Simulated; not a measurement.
A barrier at the coupled-cluster level

Start structure (Si4H10F2, closed shell), relaxed at PBE0-D4/def2-TZVP:

Si1  (-0.698, 0.133, -0.568)
Si2  (-0.958, 1.281, 1.468)
Si3  (-0.653, -2.186, -0.169)
Si4  (1.194, 0.953, -1.704)
F5  (-2.013, 0.474, -1.454)
H6  (1.432, -0.038, 1.646)
F7  (1.835, -0.586, 1.011)
H8  (0.237, 1.003, 2.338)
H9  (-1.010, 2.757, 1.295)
H10  (-2.146, 0.828, 2.238)
H11  (-0.551, -2.451, 1.291)
H12  (-1.927, -2.772, -0.669)
H13  (0.489, -2.830, -0.865)
H14  (0.729, 1.744, -2.876)
H15  (2.062, -0.156, -2.173)
H16  (1.978, 1.846, -0.810)
(Å)

The step: Si₄H₉F ([F][Si]([SiH3])([SiH3])[SiH3]) + HF → Si₃H₆F₂ ([F][Si]([F])([SiH3])[SiH3]) + SiH₄; bonds formed: Si1–F7, Si2–H6; bonds broken: Si1–Si2, H6–F7. Program: an electronic-structure code. Basis: def2-TZVPP and def2-QZVPP. Cores are frozen in the correlated methods. Extrapolation: Hartree–Fock as exp(−7.88 √X), correlation as X^−2.97. Energies below are by CCSD(T) at an estimated basis limit (MP2 extrapolated from triple and quadruple zeta, plus CCSD(T) − MP2 in triple zeta).

Question: What are the electronic barrier and the energy of the step, from the start structure to the end structure? (To be estimated.)

Answer: The calculation gives: Barrier 35.46 kcal/mol; step energy -31.35 kcal/mol (downhill); reverse barrier, their difference, 66.80 kcal/mol. Barrier and step energy count from the start structure, the reverse barrier from the end structure.

The saddle point: One imaginary mode of 1066i cm⁻¹.
```json
{"pair": "Si1–F7", "start (Å)": "3.07", "saddle (Å)": "2.04", "end (Å)": "1.60"}
{"pair": "Si2–H6", "start (Å)": "2.74", "saddle (Å)": "1.77", "end (Å)": "1.48"}
{"pair": "Si1–Si2", "start (Å)": "2.35", "saddle (Å)": "2.61", "end (Å)": "4.46"}
{"pair": "H6–F7", "start (Å)": "0.93", "saddle (Å)": "1.25", "end (Å)": "3.10"}
```

Zero-point energy (harmonic, PBE0-D4): ZPE is 56.34 kcal/mol at the start and 54.10 kcal/mol at the saddle, so the barrier goes from 35.46 to 33.21 kcal/mol.

T1 diagnostic: at most 0.015.

Labels in which every atom is bracketed show which atoms are joined, not bond orders.

For scale, one of the runs: CCSD(T)/def2-TZVPP, 370 basis functions, launched by `dft run in.yaml --threads 2 --pin off --events-out ev --progress --plain --max-ram 32768MiB --backend cuda --devices 0, --max-vram 18GiB`. Hardware: 2 CPU threads of an AMD EPYC 7R13 and a share of one NVIDIA H100, shared host. Wall time 28 s; peak host memory 0.85 GiB.
